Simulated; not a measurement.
Total energies of BCl2Me (CH₃BCl₂) from the program at CCSD(T)/def2-TZVPP, gas phase (1 Eh = 27.2114 eV = 2625.5 kJ/mol). The reference geometry is relaxed at PBE-D4/def2-SVP.

```
                 state   geometry  energy (Eh)
      charge 0 singlet  reference   -984.17244
      charge 1 doublet  reference   -983.74852
 free B atom (doublet)          –    -24.59791
free Cl atom (doublet)          –   -459.66464
 free C atom (triplet)          –    -37.78103
 free H atom (doublet)          –     -0.49981
```

Correlated methods freeze 12 core orbitals.

Task: Work out the vertical ionisation energy to the doublet.

Result: E(charge 1 doublet) − E(charge 0 singlet) = -983.74852 − (-984.17244) = 0.42392 Eh = 11.54 eV.

Task: What is the binding energy per atom against free atoms?

Result: Atoms: 1 × (-24.59791) + 2 × (-459.66464) + 1 × (-37.78103) + 3 × (-0.49981) = -983.20765 Eh. Binding: -983.20765 − (-984.17244) = 0.96479 Eh = 26.25 eV, or 3.75 eV for each of 7 atoms (no zero-point energy, no counterpoise term).

Timing: of two timed runs behind this (CCSD(T)/def2-TZVPP single point; inputs of 7 atoms), the shorter needed 23 s of wall time and the longer 8 min, on 4 threads of Arm Neoverse V2. The hosts were shared, and the program was a development build.
